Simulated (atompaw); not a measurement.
# Cutoff test, Cr, PAW (atompaw)

Cr, PAW, made with atompaw 4.2.0.5 (PBE, scalar-relativistic). Core [Ne], reference 3s2 3p6 3d5 4s1 4p0. Waves: 3s (bound): rc 1.40 bohr; 4s (bound): rc 1.60 bohr; 3p (bound): rc 1.15 bohr; 4p (bound, empty): rc 1.60 bohr; 3d (bound): rc 1.60 bohr; 3d channel at 0.15 Ry: rc 1.60 bohr. Local part: troulliermartins scheme with l = 3 at 0.5 Ry, radius 1.45 bohr. Core correction: smooth core density matched at 1.55 bohr. Augmentation charge: besselshape compensation charge, radius 1.55 bohr; PAW radius 1.60 bohr; waves and projectors: custom rrkj gramschmidtortho.

The pseudo-atom Hamiltonian at the reference potential is diagonalised in spherical Bessel functions j_l(qr) that vanish at 20 bohr, with q² up to the cutoff. All-electron valence levels (Ry): 3s -5.4383, 4s -0.2945, 3p -3.3400, 4p -0.0727, 3d -0.2141.

Problem. How do the lowest levels (Ry) of each channel move with the cutoff, and are there ghosts?

Solution.

```csv
cutoff (Ry),s #1,s #2,p #1,p #2,d #1,f #1,Σ f·Δε (mRy)
8,-5.1346,-0.2242,-2.4398,-0.0347,0.0487,0.1052,7394.1
18,-5.4166,-0.2674,-3.0874,-0.0500,0.0277,0.1052,2796.1
35,-5.4379,-0.2933,-3.2781,-0.0661,-0.2096,0.1052,397.1
55,-5.4382,-0.2944,-3.3376,-0.0725,-0.2138,0.1052,16.8
90,-5.4383,-0.2945,-3.3397,-0.0726,-0.2141,0.1052,2.5
140,-5.4383,-0.2945,-3.3400,-0.0726,-0.2142,0.1052,0.3
400,-5.4383,-0.2945,-3.3401,-0.0726,-0.2142,0.1052,0.0
```

Result: no extra level below or beside the all-electron valence levels (s, p, d, f tested); 10 mRy is reached at 60 Ry and 1 mRy at 110 Ry.

The atompaw run behind this took 5.5 s on one thread (processor not recorded).
